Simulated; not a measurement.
Results of a calculation; reference values are marked as such.
Initial-state core-level shifts of the thorium ion Th+ when its valence configuration changes from [Rn] 6d1 7s2. Code: a radial shooting solver on a logarithmic mesh with Libxc functionals. Model: scalar-relativistic Kohn-Sham, PBE, spin-unpolarised, spherical densities, finite nucleus; Fermi nuclear charge, rms radius 5.7848 fm. Shifts are changes of the shell-averaged eigenvalues in eV (positive: less bound); the change of the density at the nucleus, which sets a Mossbauer isomer shift, is in e/bohr^3, on a base of 5.728e+06.

valence              2s      4s      5s      5d  density at nucleus
7s2 7p1          -2.968  -2.936  -2.902  -2.885               +44.3
5f0.5 6d0.5 7s2  +2.345  +2.490  +2.442  +2.234               -51.6
5f0.5 6d1 7s1.5  +3.086  +3.217  +3.161  +2.957              -144.6
5f1 7s1 7p1      +3.237  +3.517  +3.443  +3.062              -249.5
6d1 7s1 7p1      -1.307  -1.311  -1.305  -1.291              -163.6
6d2 7s1          +1.546  +1.519  +1.501  +1.503              -190.8
6d1.5 7s1.5      +0.787  +0.772  +0.763  +0.763               -97.8
5f1 6d2          +7.093  +7.322  +7.230  +6.875              -425.8
5f1 6d1 7s1      +5.882  +6.133  +6.045  +5.672              -271.5

Time and hardware: 10 timed runs behind this needed 0.22 to 0.25 s of wall time each (median 0.24 s), on one thread (processor not recorded).
